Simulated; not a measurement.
Q: All-electron atom: Ra27+ in [Kr] 4d10 4f14 5s1. All-electron calculation, Dirac Kohn-Sham, PBE, spin-unpolarised, spherical densities, finite nucleus; Fermi nuclear charge, rms radius 5.7211 fm. Program: a radial shooting solver on a logarithmic mesh with Libxc functionals.

Spin-orbit splittings of the eigenvalues, e(l+1/2) - e(l-1/2), with zeta = 2 splitting/(2l+1) and mean radii in bohr:

| shell | occ. | splitting (eV) | zeta (eV) | <r> j=l-1/2 | <r> j=l+1/2 |
|---|---|---|---|---|---|
| 2p | 6 | ? | ? | 0.04919 | 0.05887 |
| 3p | 6 | 702.6 | 468.4 | 0.1478 | 0.1652 |
| 3d | 10 | 146.1 | 58.44 | 0.1428 | 0.1480 |
| 4p | 6 | 182.4 | 121.6 | 0.3398 | 0.3736 |
| 4d | 10 | 34.53 | 13.81 | 0.3705 | 0.3806 |
| 4f | 14 | 8.943 | 2.555 | 0.3682 | 0.3729 |
| 5p | 0 | 55.54 | 37.03 | 0.6816 | 0.7315 |

Estimate the 2p splitting.

A: 3078 eV (zeta = 2052 eV).

The calculation behind this took 0.13 s of wall time on one thread (processor not recorded).
